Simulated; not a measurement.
Isolated molecules relaxed with PBE0-D4/def2-TZVP; ΔE leaves out vibrations. CCSD(T)/CBS is the MP2 limit (def2-TZVPP, def2-QZVPP) plus CCSD(T) − MP2 in def2-TZVPP, frozen cores. Functionals use def2-TZVPP. B3LYP here is the variant with VWN-RPA as its local correlation; programs differ in this. Open shells (•) are unrestricted, without spin–orbit coupling. One conformer a species, not always the lowest.

Consider the homolysis of the S–Si bond: `C[SiH2]SB(O)O` → `OB(O)[S]`• + `C[SiH2]`•.

| level | ΔE (kcal/mol) | difference from CCSD(T)/CBS |
| --- | --- | --- |
| PBE-D4 | 91.4 | -3.9 |
| r2SCAN-D4 | 89.7 | -5.6 |
| PBE0-D4 | 91.7 | -3.6 |
| B3LYP-D4 | 89.4 | -5.9 |
| ωB97X-V | 94.6 | -0.7 |
| ωB97M-V | 95.7 | 0.4 |
| B2PLYP | 89.2 | -6.1 |
| PBE | 88.5 | -6.8 |
| r2SCAN | 88.9 | -6.4 |
| PBE0 | 89.1 | -6.2 |
| B3LYP | 84.8 | -10.5 |
| HF/def2-TZVPP | 65.7 | -29.6 |
| MP2/def2-TZVPP | 96.2 | 0.9 |
| SCS-MP2/def2-TZVPP | 93.8 | -1.5 |
| CCSD/def2-TZVPP | 88.7 | -6.6 |
| CCSD(T)/def2-TZVPP | 91.4 | -3.9 |
| HF/def2-QZVPP | 65.6 | -29.7 |
| MP2/def2-QZVPP | 98.4 | 3.1 |
| SCS-MP2/def2-QZVPP | 96.2 | 0.9 |
| HF/CBS(def2) | 65.6 | -29.7 |
| MP2/CBS(def2) | 100.1 | 4.8 |
| CCSD/CBS(def2) | 92.6 | -2.7 |
| CCSD(T)/CBS | 95.3 | 0 |

Largest T1 diagnostic among the species: 0.013.

The D4 term adds +4.6 kcal/mol with B3LYP and +2.6 kcal/mol with PBE0; it sums over pairs of atoms, weighted by their polarisabilities, and B3LYP, whose exchange is more repulsive, gets the larger term. In def2-TZVPP, CCSD(T) changes the Hartree–Fock value by +25.7 kcal/mol (the triples alone add +2.7 kcal/mol) and MP2 changes it by +30.5 kcal/mol; breaking electron pairs costs correlation energy, which Hartree–Fock lacks.

CCSD(T)/CBS has its own doubt, a few kJ/mol and more with outer-core shells, so smaller differences from it don't rank the levels.

Wall times of runs on species here (6 to 13 atoms): PBE-D4/def2-TZVPP single point (3 runs), 3.4 to 4.8 s each on 2 threads, plus one NVIDIA H100 GPU for one of the runs; r2SCAN-D4/def2-TZVPP single point (3 runs), 4.7 to 13 s each on 2 threads, plus one NVIDIA H100 GPU for one of the runs; MP2/def2-QZVPP single point (3 runs), 5.5 to 31 s each on 2 threads, plus one NVIDIA H100 GPU for one of the runs; PBE0-D4/def2-TZVP vibrational analysis (2 runs), 68 to 69 s each on 2 threads. The processor was AMD EPYC 7R13 (where recorded). Some hosts and some GPUs were shared with other jobs. The program was a development build.
